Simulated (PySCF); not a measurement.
Highest harmonic wavenumber (cm⁻¹) of eight silicon and germanium compounds: PBE-D3(BJ) beside PBE0-D3(BJ), computed with PySCF for isolated molecules in the bases named; differences from unrounded values. The eight are the first of their class met in an unordered collection, after screening for sound electronic states; none was chosen by its value. Each level has its own optimised geometry.

| molecule | basis | PBE0-D3(BJ) | PBE-D3(BJ) | difference |
|---|---|---|---|---|
| CH3FO3Si, SMILES O=CO[Si@@H](O)F | def2-SVP | 3765 | 3507 | -258 |
| GeBr2, SMILES [Br][Ge][Br] (connectivity only; charge and spin as stated), neutral, multiplicity 1 | def2-SVP | 294 | 281 | -13 |
| Si(F)(OH)(SH)2 (FH3OS2Si), SMILES O[Si](F)(S)S | def2-SVP | 3910 | 3740 | -169 |
| ethenoxy(silyl)silane (C₂H₈OSi₂), SMILES C(O[SiH2][SiH3])=C | def2-SVP | 3287 | 3194 | -92 |
| Si(H)(Cl)(Br)(vinyl) (C2H4BrClSi), SMILES C=C[SiH](Cl)Br | def2-SVP | 3249 | 3153 | -96 |
| C3H9ClSi2, SMILES C(=C(/[SiH2]Cl)[SiH3])/C | def2-SVP | 3172 | 3079 | -92 |
| CH11NOSi3, SMILES O([SiH2]N)C([SiH3])[SiH3] | def2-SVP | 3717 | 3590 | -127 |
| CHF2NO2Si, SMILES C(=O)=N[Si](F)(O)F | def2-SVP | 3941 | 3775 | -166 |

PBE-D3(BJ) lies below PBE0-D3(BJ) in 8 and above it in 0 of the eight; the mean signed difference is -127 and the largest -258 cm⁻¹.
